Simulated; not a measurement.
Results of a calculation; reference values are marked as such.
All-electron atom: the lawrencium anion Lr- in [Rn] 5f14 7s2 7p2.

Code: a radial shooting solver on a logarithmic mesh with Libxc functionals. Model: scalar-relativistic Kohn-Sham, PBE, spin-polarised, spherical densities, finite nucleus; open shells are filled with parallel spins first (spin-orbit coupling, left out, can overturn this in heavy ions); Fermi nuclear charge, rms radius 5.95 fm (estimated from 0.836 A^(1/3) + 0.57 fm); hard spherical wall at 3 bohr.

Energy parts (eV):
total: -1020027.26
kinetic: 1268796.49
electron-nucleus: -2649690.56
Hartree: 376754.30
exchange-correlation: -15887.49

Orbitals (lengths in bohr, moments of r in powers of bohr):
orbital,occ.,eigenvalue (eV),<1/r>
1s up,1,-153711.1,153.0
1s down,1,-153711.0,153.0
2s up,1,-30048.01,36.15
2s down,1,-30047.96,36.15
2p up,3,-23794.26,27.99
2p down,3,-23794.18,27.99
3s up,1,-7824.256,13.14
3s down,1,-7824.198,13.14
3p up,3,-6130.980,10.90
3p down,3,-6130.918,10.90
3d up,5,-4912.641,9.952
3d down,5,-4912.580,9.952
4s up,1,-2093.447,5.761
4s down,1,-2093.354,5.761
4p up,3,-1543.167,4.888
4p down,3,-1543.070,4.888
4d up,5,-1078.796,4.401
4d down,5,-1078.692,4.401
4f up,7,-618.3699,4.059
4f down,7,-618.2691,4.059
5s up,1,-463.6192,2.684
5s down,1,-463.4232,2.684
5p up,3,-285.6805,2.258
5p down,3,-285.5073,2.258
5d up,5,-124.6392,1.898
5d down,5,-124.4192,1.899
5f up,7,20.3376,1.322
5f down,7,20.7436,1.326
6s up,1,-39.7484,1.117
6s down,1,-39.1954,1.117
6p up,3,-0.2723,0.8584
6p down,3,0.3423,0.8612
6d up,0,34.2117,0.6827
6d down,0,35.1964,0.6890
6f up,0,71.4060,0.7282
6f down,0,72.9596,0.7324
7s up,1,42.0411,0.7001
7s down,1,43.7736,0.7064
7p up,2,67.9038,0.7540
7p down,0,69.8775,0.7536

The highest occupied level is 7p up at 67.904 eV. The configuration is held as typed, so some empty levels lie below it. The electron density at the nucleus is 1.782e+07 e/bohr^3 (large components only).

The run behind this took 0.33 s of wall time on one thread (processor not recorded).
